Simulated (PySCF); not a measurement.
Compound: C6H5F3O2.
Numbering: `[F:1][C:2]1=[C:3]([O:4][CH:5]([F:6])[F:7])[CH2:8][CH:9]=[CH:10][O:11]1` (hydrogens: H12 on C5; H13, H14 on C8; H15 on C9; H16 on C10)

Level of theory: PBE0-D3(BJ)/def2-SVP geometry optimisation, gas phase in PySCF.

Entries marked ? are missing. Bonds in one row agree within 0.01 Å.

| coordinate | value |
| --- | --- |
| F1–C2 | 1.313 Å |
| C2=C3 | ? |
| C3–O4 | 1.376 Å |
| O4–C5 | 1.365 Å |
| C5–F6 | ? |
| C5–F7 | ? |
| C3–C8 | 1.497 Å |
| C8–C9 | 1.499 Å |
| C9=C10 | ? |
| C10–O11 | 1.370 Å |
| C2–O11 | 1.339 Å |
| C5–H12 | 1.105 Å |
| C8–H13, C8–H14 | 1.106 Å |
| C9–H15 | 1.092 Å |
| C10–H16 | 1.090 Å |
| F1–C2–C3 | 123.6° |
| F1–C2–O11 | 110.8° |
| C3–C2–O11 | 125.7° |
| C2–C3–O4 | 120.0° |
| C2–C3–C8 | 122.1° |
| O4–C3–C8 | 117.9° |
| C3–O4–C5 | 115.6° |
| O4–C5–F6 | ? |
| O4–C5–F7 | ? |
| F6–C5–F7 | 108.1° |
| C3–C8–C9 | ? |
| C8–C9–C10 | ? |
| C9–C10–O11 | 124.1° |
| C2–O11–C10 | 116.2° |

Question: Estimate the withheld lengths and angles.

Answer: 
- C2=C3 = 1.338 Å, drawn double (vinylic C–F carbon to vinylic carbon bearing oxygen); 0.12 Å below the sum of covalent radii, 1.46 Å.
- C5–F6 = 1.327 Å, drawn single (CHF2 carbon to fluorine of a CF2 group); equal to the sum of covalent radii, 1.33 Å.
- C5–F7 = 1.350 Å, drawn single (CHF2 carbon to fluorine of a CF2 group); 0.02 Å above the sum of covalent radii, 1.33 Å.
- C9=C10 = 1.333 Å, drawn double (alkene CH carbon to vinylic carbon bearing oxygen); 0.13 Å below the sum of covalent radii, 1.46 Å.
- O4–C5–F6 = 107.0°, at the CHF2 carbon; the outer atoms are 2.165 Å apart.
- O4–C5–F7 = 110.4°, at the CHF2 carbon; the outer atoms are 2.229 Å apart.
- C3–C8–C9 = 108.9°, at the allylic carbon, inside a 6-membered ring; the outer atoms are 2.439 Å apart.
- C8–C9–C10 = 123.0°, at the alkene CH carbon, inside a 6-membered ring; the outer atoms are 2.490 Å apart.

Radii are Cordero's, carbon taken as 0.76, 0.73 or 0.69 Å for four, three, and two or fewer neighbours.

No frequency check. The numbers are those of one conformer (C2–C3–O4–C5 83°, C3–O4–C5–F6 -175°).

Rough CPU time on one thread of a shared machine: about 26 min. That covers the optimisation of the geometry.

Time and hardware: the PBE0-D3(BJ)/def2-SVP geometry optimisation behind this (16 atoms in its input) took 26 min (wall time) on one thread (processor not recorded).
